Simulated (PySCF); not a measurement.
# 29Si chemical shifts

Method: PBE0/pcSseg-1 with gauge-including orbitals, structure optimised with GFN2-xTB, in PySCF 2.14.0 with density-fitted response routines (in vacuum, one computed conformer, rapidly exchanging positions averaged, non-relativistic).

Shieldings were converted by a linear fit to measured shifts: 29Si: δ = 279.94 − 0.822σ (rms 8.9 ppm, 72 shifts, 25.8 ppm with the 6 outliers that the fit left out vs TMS, solution or neat liquid). A few per cent of atoms miss by over 2 rms, more outside the fitted compound classes.

Problem. Give the 29Si shifts of `C[SiH2]S[SiH2][SiH3]`, `O=C([SiH2][SiH2]O[SiH3])C(F)(F)F`, `O=C[Si@@H]1NC[Si@H](O)N1`, `O=C[SiH2]CO[SiH3]`, `C=CC(=C)[Si@H](P)N=C`, `F[Si@@]1(P)CCC[C@@H]1C[SiH3]`.

Solution. 
```tsv
compound	environment	δ (ppm)
[CH3:1][SiH2:2][S:3][SiH2:4][SiH3:5]	Si2: silicon bonded to C, S, 2 H	-29.1
[CH3:1][SiH2:2][S:3][SiH2:4][SiH3:5]	Si4: silicon bonded to S, Si, 2 H	-53.3
[CH3:1][SiH2:2][S:3][SiH2:4][SiH3:5]	Si5: silicon bonded to Si, 3 H	-106.1
[O:1]=[C:2]([SiH2:3][SiH2:4][O:5][SiH3:6])[C:7]([F:8])([F:9])[F:10]	Si4: silicon bonded to O, Si, 2 H	-30.7
[O:1]=[C:2]([SiH2:3][SiH2:4][O:5][SiH3:6])[C:7]([F:8])([F:9])[F:10]	Si6: silicon bonded to O, 3 H	-40.1
[O:1]=[C:2]([SiH2:3][SiH2:4][O:5][SiH3:6])[C:7]([F:8])([F:9])[F:10]	Si3: silicon bonded to C, Si, 2 H	-79.9
[O:1]=[CH:2][Si@@H:3]1[NH:4][CH2:5][Si@H:6]([OH:7])[NH:8]1	Si6: silicon bonded to C, N, O, H, in a 5-membered ring	-20.8
[O:1]=[CH:2][Si@@H:3]1[NH:4][CH2:5][Si@H:6]([OH:7])[NH:8]1	Si3: silicon bonded to C, 2 N, H, in a 5-membered ring	-41.8
[O:1]=[CH:2][SiH2:3][CH2:4][O:5][SiH3:6]	Si6: silicon bonded to O, 3 H	-33.0
[O:1]=[CH:2][SiH2:3][CH2:4][O:5][SiH3:6]	Si3: silicon bonded to 2 C, 2 H	-53.7
C=CC(=C)[Si@H](P)N=C	silicon bonded to C, N, P, H	-32.1
[F:1][Si@@:2]1([PH2:3])[CH2:4][CH2:5][CH2:6][C@@H:7]1[CH2:8][SiH3:9]	Si2: silicon bonded to 2 C, F, P, in a 5-membered ring	52.6
[F:1][Si@@:2]1([PH2:3])[CH2:4][CH2:5][CH2:6][C@@H:7]1[CH2:8][SiH3:9]	Si9: silicon bonded to C, 3 H	-64.7
```

Problem. Match the shifts -30.0, -47.5, -103.3, -127.1 ppm to `CCS[SiH2]CC(F)F`, `CC(C)S[C@@H]1C[Si@H]1C(F)F`, `[H]/N=C\[C@@H](N)[C@H]1C[SiH2]1`, `F/C=C(/F)[C@@H]1[SiH2]C[C@H]1S`.

Solution. -30.0: CCS[SiH2]CC(F)F (silicon bonded to C, S, 2 H); -47.5: F/C=C(/F)[C@@H]1[SiH2]C[C@H]1S (silicon bonded to 2 C, 2 H, in a 4-membered ring); -103.3: CC(C)S[C@@H]1C[Si@H]1C(F)F (silicon bonded to 3 C, H, in a 3-membered ring); -127.1: [H]/N=C\[C@@H](N)[C@H]1C[SiH2]1 (silicon bonded to 2 C, 2 H, in a 3-membered ring).

Time and hardware: 10 timed runs behind this (PBE0/pcSseg-1 NMR shielding; inputs of 14 to 23 atoms) took 29 s to 1.8 min of wall time each (median 54 s), on one thread of Arm Neoverse N1 or Arm Neoverse V1. The hosts were shared with other jobs, which can slow a run.
